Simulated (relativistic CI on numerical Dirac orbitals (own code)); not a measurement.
Md LXXII: sensitivity of the levels to the model

Base calculation: Dirac-Coulomb-Breit CI, separate exchange-only KLI orbitals for each configuration, QED by a radiative potential, unscaled Slater integrals.

Configurations in the expansion (outside the closed core [Ar]): 3d10 4s2, 3d10 4s 4p, 3d10 4p2, 3d10 4s 4d, 3d10 4s 4f, 3d10 4d2, 3d10 4p 4d, 3d10 4f2, 3d10 4p 4f, 3d10 4d 4f, 3d10 4s 5s, 3d10 4s 5p, 3d10 4s 5d, 3d10 4s 5f, 3d10 4s 5g, 3d10 4s 6s, 3d10 4s 6p, 3d10 4s 6d, 3d9 4s2 4p, 3d10 4s 6f, 3d10 4s 7s, 3d9 4s2 4d, 3d9 4s2 4f, 3d9 4s2 5s, 3d9 4s2 5p, 3d9 4s2 5d. Double excitations out of closed p, d and f shells are left out; levels of such configurations are missing from the list, as are those of other unlisted configurations, and high levels can miss mixing partners. These lack a partner that the ground configuration has and come out too high: 3d9 4s2 4p, 3d9 4s2 4d, 3d9 4s2 4f, 3d9 4s2 5s, 3d9 4s2 5p.

Variants: (1) P86 correlation estimate; (2) configuration mixing switched off; (3) one mean potential for all configurations. Shifts of the energy above 3d10 4s2 1S_0, in eV, for the lowest level and the first level of each name with at least 55 % of one term (blank where a level changes its place among those of its configuration and J or its character, or is not in the variant):

```csv
Level,Base,Δ(1),Δ(2),Δ(3)
3d10 4s2 1S_0,0.00,0.00,0.00,0.00
3d10 4s 4p 3P°_0,156.21,+0.08,-2.16,+0.07
3d10 4s 4p 3P°_1,169.12,+0.08,-1.48,+0.08
3d10 4p2 3P_0,354.50,+0.15,-3.02,+0.10
3d10 4s 4p 3P°_2,691.97,+0.08,-2.14,+0.07
3d10 4s 4p 1P°_1,717.98,+0.08,-0.45,+0.07
3d10 4p2 3P_1,878.82,+0.15,-2.14,+0.11
3d10 4p2 1D_2,880.68,+0.15,+2.92,+0.10
3d10 4s 4d 3D_1,950.00,+0.24,-2.20,-0.05
3d10 4s 4d 3D_2,958.55,+0.23,-4.12,-0.04
3d10 4s 4d 3D_3,1054.16,+0.24,-2.07,-0.05
3d10 4s 4d 1D_2,1067.46,+0.24,-3.18,-0.05
3d10 4p 4d 3F°_2,1114.06,+0.31,-2.05,-0.01
3d10 4s 4f 3F°_2,1317.22,+0.87,-2.77,-0.41
```

At this charge energies of transitions that change n are usually good to better than 1 %, and those within a shell (Δn = 0) to a few per cent.

Ionisation energy from the two ground configurations alone: base 5934.54 eV. The NIST ASD value (theoretical) is 5930 eV.

LS names give the leading component of a level, which can be under half, so a name can repeat, a term be missing and a line seem to break the LS rules.

Cost: 4 timed runs behind this took 1 to 1.6 s of wall time each, on one thread of AMD EPYC 9R45 (Zen 5). The hosts were shared with other jobs.
